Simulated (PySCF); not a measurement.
Calculation: PySCF 2.14.0 with PBE-D3(BJ)/def2-TZVP // BP86-D3(BJ)/def2-SVP. Isolated molecules, 0 K electronic values unless said otherwise. 

Reference species: [Mo(CO)6] (neutral, multiplicity 1).

| Quantity | Value |
|---|---|
| HOMO | -6.51 eV |
| HOMO–LUMO gap | 3.57 eV |

Changed species: [Mo(CO)5(CNCH3)] (L = CNCH3; the reference has L = CO).

**Question.** Give the shifts of the HOMO and HOMO–LUMO gap.

**Answer.** the HOMO rises by 0.79 eV, to -5.72 eV; the HOMO–LUMO gap falls by 0.23 eV, to 3.34 eV.
